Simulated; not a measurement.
Correlation energies from several functionals, in hartree. Species: Kr3+ [Ar] 3d10 4s2 4p3; Po4+ [Hg]; Sn3+ [Kr] 4d10 5s1; N3+ [He] 2s2. Calculated with a radial shooting solver on a logarithmic mesh with Libxc functionals: non-relativistic Kohn-Sham, r2SCAN, spin-polarised, spherical densities, point nucleus; meta-GGA in the generalised Kohn-Sham scheme. Every spin shell is full or empty, so the densities are truly spherical. Functionals are evaluated on that one density, not self-consistently.

functional,Kr3+,Po4+,Sn3+,N3+
PW92,-3.0860,-8.5828,-4.6210,-0.29211
VWN5,-3.1007,-8.6175,-4.6416,-0.29340
Wigner,-1.6972,-4.3599,-2.5169,-0.20356
Chachiyo,-3.0404,-8.4932,-4.5615,-0.28618
PBE,-1.6302,-5.0439,-2.5695,-0.099136
PBEsol,-1.8664,-5.6401,-2.9035,-0.12221
LYP,-1.6223,-4.4366,-2.4344,-0.11966
P86,-1.8565,-5.6655,-2.9060,-0.11491
OP (B88),-1.5619,-4.3590,-2.3729,-0.12862
SCAN,-1.6327,-5.0632,-2.5517,-0.099644
r2SCAN,-1.6459,-5.0788,-2.5652,-0.099950
B95,-1.9800,-6.3013,-3.1448,-0.12512
Tao-Mo,-1.5592,-4.9360,-2.4835,-0.077406

Run times: 4 timed runs behind this took 0.13 to 0.37 s of wall time each, on one thread (processor not recorded).
